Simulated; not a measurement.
`C#CC[SiH](F)Cl` + `CCF` → `C[C@H](F)[Si@H](F)Cl` + `C#CC`  (formal exchange of groups at the Si–C bond)

Program: an electronic-structure code. Geometries: PBE0-D4/def2-TZVP. ΔE: electronic, gas phase. CCSD(T)/CBS adds triple-zeta CCSD(T) − MP2 to the extrapolated MP2 energy (def2 sets, frozen cores). This one scheme is used for every species. Each species was taken in one conformer, which may not be the lowest.

```csv
species,SCS-MP2/def2-QZVPP energy (Eh)
`C#CC[SiH](F)Cl`,-965.11970
`CCF`,-178.82082
`C[C@H](F)[Si@H](F)Cl`,-1027.49974
`C#CC`,-116.43059
```

Work out ΔE.

ΔE = (-1027.49974) + (-116.43059) − (-965.11970) − (-178.82082) = 0.01019 Eh = +26.8 kJ/mol. CCSD(T)/CBS gives +24.0 kJ/mol.

Largest T1 diagnostic among the species: 0.011.

From PBE to PBE0 (25 % exact exchange), in def2-TZVPP and without D4, ΔE moves by +3.2 kJ/mol.

Wall-clock times of runs on species here: CCSD(T)/def2-TZVPP single point (4 runs), 7 s to 4.9 min each. They ran on 2 to 4 threads of various AMD EPYC and Arm Neoverse processors (where recorded). Some shared hosts; development build.
